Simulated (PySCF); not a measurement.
C4H9FSi, SMILES C[SiH](C)/C=C\F. Atoms are numbered in the order given.

```xyz
15

C     -1.2402     0.5096     1.5451
Si    -0.9006    -0.5044     0.0000
C     -1.2402     0.5096    -1.5451
C      0.8834    -1.1042     0.0000
C      1.9303    -0.2851     0.0000
F      1.7888     1.0463     0.0000
H     -2.2798     0.8726     1.5606
H     -1.0702    -0.0859     2.4550
H     -0.5685     1.3813     1.5771
H     -1.7660    -1.7276     0.0000
H     -0.5685     1.3813    -1.5771
H     -2.2798     0.8726    -1.5606
H     -1.0702    -0.0859    -2.4550
H      1.1254    -2.1717     0.0000
H      2.9881    -0.5708     0.0000
```
Charge 0, spin multiplicity 1.

The structure is a stationary point at PBE0-D3(BJ)/def2-SVP. The structure was generated by enumeration; whether it is a known compound was not checked. One conformer was computed; it need not be the lowest.

The numbers are results of PBE/def2-TZVP (PySCF), not measurements.

Atomic charges (e):

```csv
atom,Löwdin,IAO,meta-Löwdin,Mulliken
C1,-0.44,-0.73,…,-0.46
Si2,0.26,0.92,0.75,0.29
C3,-0.44,-0.73,…,-0.46
C4,-0.29,-0.50,-0.42,-0.26
C5,-0.32,0.15,0.17,0.06
F6,0.19,-0.25,-0.24,-0.16
H7,0.13,0.16,…,0.13
H8,0.13,0.16,…,0.13
H9,0.13,0.16,…,0.14
H10,-0.02,-0.14,-0.11,-0.04
H11,0.13,0.16,…,0.14
H12,0.13,0.16,…,0.13
H13,0.13,0.16,…,0.13
H14,0.15,0.17,…,0.12
H15,0.12,0.15,…,0.11
```

Task: Fill in the missing entries. (Estimate from the structure and the level; the computed values follow.)

Result: 
- C1, meta-Löwdin: -0.60
- C3, meta-Löwdin: -0.60
- H7, meta-Löwdin: 0.13
- H8, meta-Löwdin: 0.13
- H9, meta-Löwdin: 0.13
- H11, meta-Löwdin: 0.13
- H12, meta-Löwdin: 0.13
- H13, meta-Löwdin: 0.13
- H14, meta-Löwdin: 0.14
- H15, meta-Löwdin: 0.12

Computed Mayer and Wiberg (Löwdin basis) orders of the bonds:
```
bond     Mayer  Wiberg
-------  -----  ------
C1–Si2    1.00    1.19
Si2–C3    1.00    1.19
Si2–C4    0.94    1.06
C4–C5     1.87    2.14
C5–F6     1.07    1.76
C1–H7     0.95    0.90
C1–H8     0.95    0.90
C1–H9     0.95    0.90
Si2–H10   0.95    0.88
C3–H11    0.95    0.90
C3–H12    0.95    0.90
C3–H13    0.95    0.90
C4–H14    0.91    0.82
C5–H15    0.97    0.87
```
